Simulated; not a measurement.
Consider the cleavage of the Ge–Al bond: `C#[C][AlH][GeH3]` + `N=C=O` → `O=C=[N][GeH3]` + `C#[C][AlH2]`.

Gas-phase electronic energies from the program, PBE0-D4/def2-TZVP geometries. CCSD(T)/CBS adds triple-zeta CCSD(T) − MP2 to the extrapolated MP2 energy (def2 sets, frozen cores). This one scheme is used for every species. Functionals use def2-TZVPP. For Ge outer-core shells are correlated without core-valence functions, which leaves a few kJ/mol of doubt a bond. Scalar relativity is left out up to krypton. Each species was taken in one conformer, which may not be the lowest.

`C#[C][AlH][GeH3]`:

```xyz
9

C     2.144   -2.012   -0.204
C     1.161   -1.368   -0.498
Al   -0.380   -0.329   -0.916
Ge   -1.064    1.439    0.669
H     3.009   -2.582    0.051
H    -1.169   -0.657   -2.248
H     0.138    2.124    1.344
H    -1.910    2.540    0.001
H    -1.929    0.845    1.800
```

`N=C=O`:

Cartesian coordinates in Å:
```
N -0.584 -0.216 -0.446
C 0.153 0.111 0.454
O 0.750 0.412 1.403
H -0.320 -0.307 -1.410
```

`O=C=[N][GeH3]`:

Cartesian coordinates in Å:
```
O 2.858 0.107 0.765
C 1.795 -0.148 0.356
N 0.735 -0.475 -0.095
Ge -1.020 0.040 -0.228
H -1.713 -1.059 -1.034
H -1.064 1.389 -0.955
H -1.591 0.147 1.192
```

`C#[C][AlH2]`:

```xyz
6

C     1.081    0.708    1.304
C     0.368    0.240    0.444
Al   -0.754   -0.494   -0.910
H     1.709    1.121    2.062
H    -0.809    0.216   -2.320
H    -1.594   -1.791   -0.581
```

```
             level  ΔE (eV)
            r2SCAN    -0.02
           LC-ωPBE    -0.11
RPA@PBE/def2-TZVPP    -0.17
     HF/def2-QZVPP    -0.42
```

Task: What does CCSD(T)/CBS give? (Best estimate.)

Result: the program gave: -0.10 eV. The listed levels differ from it by 0.08, -0.01, -0.07, -0.32 eV.

Largest T1 diagnostic among the species: 0.018.

Leaving LDA and LC-ωPBE aside and taking each functional with its dispersion term where it has one, the values, not all of them listed here, spread over 0.28 eV, from B97M-V to PBE-D4. LDA lies +0.03 eV from PBE without D4. From BLYP to BHLYP (50 % exact exchange), in def2-TZVPP and without D4, ΔE moves by −0.17 eV. At CCSD(T), def2-SVP lies −0.10 eV from the extrapolated value and def2-TZVPP −0.04 eV.

CCSD(T)/CBS has its own doubt, a few kJ/mol and more with outer-core shells, so smaller differences from it don't rank the levels.

Wall times of runs on species here (4 to 9 atoms): PBE-D4/def2-TZVPP single point (4 runs), 1.2 to 3.8 s each on 2 threads; CCSD(T)/def2-SVP single point (4 runs), 0.55 to 7 s each on 2 threads; B97M-V/def2-TZVPP single point (4 runs), 3.7 to 15 s each on 2 threads; CCSD(T)/def2-TZVPP single point (4 runs), 3.2 s to 2.4 min each on 2 threads, plus one NVIDIA H100 GPU for one of the runs; MP2/def2-QZVPP single point (2 runs), 6.5 to 32 s each on 2 threads; PBE0-D4/def2-TZVP vibrational analysis (4 runs), 16 s to 3.4 min each on 2 threads. They ran on AMD EPYC 7R13 or Arm Neoverse V1 (where recorded). Some hosts and some GPUs were shared, and the program was a development build.
